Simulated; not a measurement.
Reactions of `BO[SiH2][SiH2]O`.

Program: an electronic-structure code. Geometries: PBE0-D4/def2-TZVP. ΔE: electronic, gas phase. CCSD(T)/CBS is the MP2 limit (def2-TZVPP, def2-QZVPP) plus CCSD(T) − MP2 in def2-TZVPP, frozen cores. This one scheme is used for every species. Functionals use def2-TZVPP. For Ge outer-core shells are correlated without core-valence functions, which leaves a few kJ/mol of doubt a bond. Scalar relativity is left out up to krypton. Each species was taken in one conformer, which may not be the lowest.

| reaction | CCSD(T)/CBS(def2) (eV) |
| --- | --- |
| `BO[SiH2][SiH2]O` + `CN[SiH2]F` → `BN(C)[SiH2]F` + `O[SiH2][SiH2]O` | ? |
| `BO[SiH2][SiH2]O` + `C=N` → `C=N[SiH2][SiH2]O` + `BO` | 0.42 |
| `BO[SiH2][SiH2]O` + `C=CNCC` → `BN(C=C)CC` + `O[SiH2][SiH2]O` | -0.21 |
| `BO[SiH2][SiH2]O` + `C[NH][GeH3]` → `C[N]([GeH3])[SiH2]O` + `BO[SiH3]` | -0.98 |
| `BO[SiH2][SiH2]O` + `S[SiH2]Cl` → `O[SiH2][SiH](S)Cl` + `BO[SiH3]` | -0.12 |
| `BO[SiH2][SiH2]O` + H₂O → `O[SiH2][SiH2]O` + `BO` | -0.02 |
| `BO[SiH2][SiH2]O` + `N=CF` → `O[SiH2]/N=C/F` + `BO[SiH3]` | ? |
| `BO[SiH2][SiH2]O` + `BN(C)[SiH2]F` → `BO[SiH2]B` + `CN([SiH2]O)[SiH2]F` | ? |
| `BO[SiH2][SiH2]O` + `C=C` → `BC=C` + `O[SiH2][SiH2]O` | 1.18 |
| `BO[SiH2][SiH2]O` + H₂S → `O[SiH2][SiH2]S` + `BO` | 0.16 |

Problem. Fill in the missing values. (An estimate is asked.)

Solution. The calculation gave: `BO[SiH2][SiH2]O` + `CN[SiH2]F` → `BN(C)[SiH2]F` + `O[SiH2][SiH2]O`: 0.00 eV; `BO[SiH2][SiH2]O` + `N=CF` → `O[SiH2]/N=C/F` + `BO[SiH3]`: -0.82 eV; `BO[SiH2][SiH2]O` + `BN(C)[SiH2]F` → `BO[SiH2]B` + `CN([SiH2]O)[SiH2]F`: +0.76 eV.

Largest T1 diagnostic: 0.014, for `BO`.

Wall-clock times of runs on species here (3 to 16 atoms): PBE0-D4/def2-TZVPP single point (23 runs), 0.2 to 6.5 s each on 2 to 4 threads, plus one NVIDIA H100 GPU for 3 of the runs; PBE0-D4/def2-TZVP vibrational analysis (19 runs), 0.8 s to 5.8 min each on 2 to 4 threads, plus one NVIDIA H100 GPU for one of the runs. They ran on various AMD EPYC, Arm Neoverse and Intel Xeon processors (where recorded). Some hosts and some GPUs were shared, so the times are rough. The program was a development build.
